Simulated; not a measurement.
Results at the PBE0-D4/def2-TZVP geometry: size of the dipole moment (ωB97M-V/def2-TZVPP) 0.72 D; ideal-gas entropy at 298 K and 1 bar (rigid rotor, harmonic PBE0-D4/def2-TZVP) 373 J/(mol·K); size of the dipole moment (B3LYP/def2-TZVPP) 0.72 D.

Each molecule was computed in one conformer, which needn't be the lowest.

(1) Which molecule gave them?
A. `[AlH]1[SiH2][S]1`
B. `C=[CH][GeH]([OH])[SH]`
C. `[OH][GeH]([PH2])[Br]`
D. `C[O][Ge][S]C`

## Answers

(1) B. The others give `[AlH]1[SiH2][S]1`: 2.06, 296, 1.94; `[OH][GeH]([PH2])[Br]`: 2.04, 371, 2.01; `C[O][Ge][S]C`: 1.79, 382, 1.74.

B3LYP here is the variant with VWN-RPA as its local correlation; programs differ in this.

Wall-clock times of runs on species here: PBE0-D4/def2-TZVP vibrational analysis (4 runs), 59 s to 2.9 min each. They ran on 2 to 4 threads of various AMD EPYC, Arm Neoverse and Intel Xeon processors. Shared hosts; development build.
